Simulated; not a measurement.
The numbers below are computed, except where a source is named.
Code: a radial shooting solver on a logarithmic mesh with Libxc functionals. Model: non-relativistic Kohn-Sham, r2SCAN, spin-polarised, spherical densities, point nucleus; open shells are filled with parallel spins first (spin-orbit coupling, left out, can overturn this in heavy ions); meta-GGA in the generalised Kohn-Sham scheme. Each species is in its NIST ground configuration. Rank Mg4+, Ra4+, Ca4+, Ba4+, Sr4+ by radius at which the density is 0.001 e/bohr^3 (bohr), largest first.

Answer. Ra4+ 3.64, Ba4+ 3.41, Sr4+ 2.99, Ca4+ 2.64, Mg4+ 1.88.

Time and hardware: 10 timed runs behind this needed 0.06 to 0.21 s of wall time each (median 0.14 s), on one thread (processor not recorded).
